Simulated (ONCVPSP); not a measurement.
**Logarithmic derivatives: berkelium, ONCV**

```json
{
  "Element": "berkelium (Bk)",
  "Generator": "ONCVPSP 4.0.1",
  "Type": "optimised norm-conserving Vanderbilt (ONCV)",
  "Functional": "PBEsol",
  "Relativity": "scalar-relativistic",
  "Frozen core": "[Xe] 4f14 5d10",
  "Valence charge": "19",
  "Reference configuration": "5f9 6s2 6p6 6d1 7s1",
  "Partial waves": "6s+7s: rc 2.25 bohr, ncon 4, nbas 8, qcut 5.2 1/bohr, 2 projectors; 6p: rc 2.10 bohr, ncon 4, nbas 8, qcut 7.9 1/bohr, 2 projectors, debl 1.4 Ha; 6d: rc 4.00 bohr, ncon 4, nbas 8, qcut 3.5 1/bohr, 1 projector; 5f: rc 1.05 bohr, ncon 4, nbas 9, qcut 11.8 1/bohr, 2 projectors, debl 2.4 Ha",
  "Local potential": "polynomial inside 0.90 bohr (lpopt 5, dvloc0 -1 Ha)",
  "Core correction": "Teter function, fcfact 4.5, rcfact 1.15"
}
```

The phase is arctan(r·R′/R) of the radial function R(r), unwrapped; energies in Ha, scanned from -3 to 5 Ha. A pole is an energy at which the radial function vanishes at the test radius. The pseudo phase is shifted by a multiple of π to meet the all-electron one at the reference energy, and phase errors are pseudo minus all-electron; the curves can meet again beyond the range given. Levels narrower than the energy grid can be missing from the lists of poles.

```json
{"channel": "s", "radius (bohr)": "2.28", "reference energy (Ha)": "-0.14", "poles, all-electron": "-1.82, 3.45", "poles, pseudo": "-1.82, 2.90, 4.43", "unbroken range about the reference energy with phases within 0.05 rad": "below 2.9", "phase error 1 Ha above the reference energy (rad)": "-0.005"}
{"channel": "p", "radius (bohr)": "2.13", "reference energy (Ha)": "-0.86", "poles, all-electron": "-0.13", "poles, pseudo": "-0.13", "unbroken range about the reference energy with phases within 0.05 rad": "the whole range", "phase error 1 Ha above the reference energy (rad)": "-0.000"}
{"channel": "d", "radius (bohr)": "4.07", "reference energy (Ha)": "-0.03", "poles, all-electron": "0.12, 1.44, 3.64", "poles, pseudo": "0.13, 1.59, 3.88", "unbroken range about the reference energy with phases within 0.05 rad": "below 0.4", "phase error 1 Ha above the reference energy (rad)": "+0.043"}
{"channel": "f", "radius (bohr)": "1.07", "reference energy (Ha)": "-0.12", "poles, all-electron": "4.34", "poles, pseudo": "4.34", "unbroken range about the reference energy with phases within 0.05 rad": "the whole range", "phase error 1 Ha above the reference energy (rad)": "+0.000"}
```

Note: ghosts flagged at negative energy: s at -474.1 eV, p at -289.4 eV, d at -119.2 eV; GHOST(+) flagged for s at 89.3 eV. A true bound ghost makes a file unfit for plane-wave use.

Phases in the d channel:

| E (Ha) | all-electron | pseudo |
| --- | --- | --- |
| -2.98 | 1.458 | 1.458 |
| -2.54 | 1.448 | 1.448 |
| -2.10 | 1.434 | 1.434 |
| -1.66 | 1.414 | 1.414 |
| -1.22 | 1.382 | 1.382 |
| -0.78 | 1.320 | 1.320 |
| -0.34 | 1.096 | 1.097 |
| 0.10 | -1.527 | -1.524 |
| 0.54 | -2.777 | -2.569 |
| 0.98 | -4.542 | -4.499 |
| 1.42 | -4.706 | -4.675 |
| 1.86 | -4.830 | -4.767 |
| 2.30 | -5.617 | -4.917 |
| 2.74 | -7.667 | -7.017 |
| 3.18 | -7.796 | -7.723 |
| 3.62 | -7.852 | -7.817 |
| 4.06 | -7.903 | -7.880 |
| 4.50 | -7.998 | -8.018 |
| 4.94 | -9.202 | -10.774 |

Time and hardware: the ONCVPSP run behind this took 8 s on one thread (processor not recorded).
